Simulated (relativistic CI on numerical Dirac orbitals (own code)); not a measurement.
**Radial parameters of Rf⁹⁷⁺**

Method of calculation: Dirac-Coulomb-Breit CI, orbitals from a KLI potential per configuration, model QED (radiative potential, 1s self-energy scaled to tabulated hydrogen-like ionisation energies), unscaled Slater integrals (own radial code, finite nucleus).

Slater integrals F^k, G^k are unscaled and averaged over j, outside the closed core 1s2; ζ comes from projecting the Hamiltonian with its Breit term on Σ l·s of the shell.

- 2s²2p³: F^2(2p,2p) = 2.0835e+06, ζ(2p) = 4.0273e+07 cm⁻¹; <r>(2p) = 0.04318, <r^2>(2p) = 0.002331 (bohr units).
- 2s2p⁴: F^2(2p,2p) = 2.0827e+06, G^1(2s,2p) = 2.3773e+06, ζ(2p) = 4.0261e+07 cm⁻¹; <r>(2s) = 0.04521, <r^2>(2s) = 0.002492, <r>(2p) = 0.0432, <r^2>(2p) = 0.002333 (bohr units).
- 2p⁵: ζ(2p) = 4.025e+07 cm⁻¹; <r>(2p) = 0.04323, <r^2>(2p) = 0.002337 (bohr units).

Averages of the first 10 configurations, taken without configuration mixing, which lowers the lowest level and can move excited configurations by several eV; other configurations of the list can lie among them:

```
Configuration  Parity  States  Average energy above the lowest level (eV)
       2s²2p³     odd      20                                      7456.4
        2s2p⁴    even      30                                     13087.1
          2p⁵     odd       6                                     18819.2
     2s²2p²3s    even      30                                     26821.9
     2s²2p²3p     odd      90                                     28474.6
     2s²2p²3d    even     150                                     29632.4
        2p⁴3s    even      30                                     38107.8
        2p⁴3p     odd      90                                     39735.8
      2s2p³3s     odd      80                                     32413.9
        2p⁴3d    even     150                                     40896.3
```

Cost: the calculation behind this took 0.76 s of wall time on one thread (processor not recorded).
